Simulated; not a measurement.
Reaction (formal hydrolysis of a B–Si bond): `CB([SiH3])Br` + H₂O → `CB(O)Br` + SiH₄

Isolated molecules relaxed with PBE0-D4/def2-TZVP; ΔE leaves out vibrations. CBS: MP2 limit from def2 TZ/QZ plus the TZ coupled-cluster correction, frozen cores. This one scheme is used for every species. Functionals use def2-TZVPP. For Br outer-core shells are correlated without core-valence functions, which leaves a few kJ/mol of doubt a bond. Scalar relativity is left out up to krypton. One conformer a species, not always the lowest.

(1) Is it downhill or uphill in electronic energy at CCSD(T)/CBS, and by how much? (Best estimate.)

(2) What do these levels give: r2SCAN-D4, ωB97X-V, revPBE, r2SCANh, HF/def2-TZVPP, CCSD/def2-TZVPP? (Estimate.)

Largest T1 diagnostic among the species: 0.011.

## Answers

(1) The calculation gave: Downhill: ΔE = -156.6 kJ/mol.

(2) Computed: r2SCAN-D4 -164.9, ωB97X-V -165.1, revPBE -153.8, r2SCANh -166.3, HF/def2-TZVPP -183.6, CCSD/def2-TZVPP -164.9 kJ/mol.

In def2-TZVPP, CCSD(T) changes the Hartree–Fock value by +20.7 kJ/mol (the triples alone add +2.0 kJ/mol) and MP2 changes it by +17.3 kJ/mol. From PBE to PBE0 (25 % exact exchange), in def2-TZVPP and without D4, ΔE moves by −3.2 kJ/mol.

Wall-clock times of runs on species here (3 to 10 atoms): PBE0-D4/def2-TZVPP single point (4 runs), 0.2 to 2.4 s each; PBE0-D4/def2-TZVP vibrational analysis (4 runs), 0.8 to 96 s each. They ran on 2 to 4 threads of AMD EPYC 9R45 (where recorded). Some hosts were shared, so the times are rough. The program was a development build.
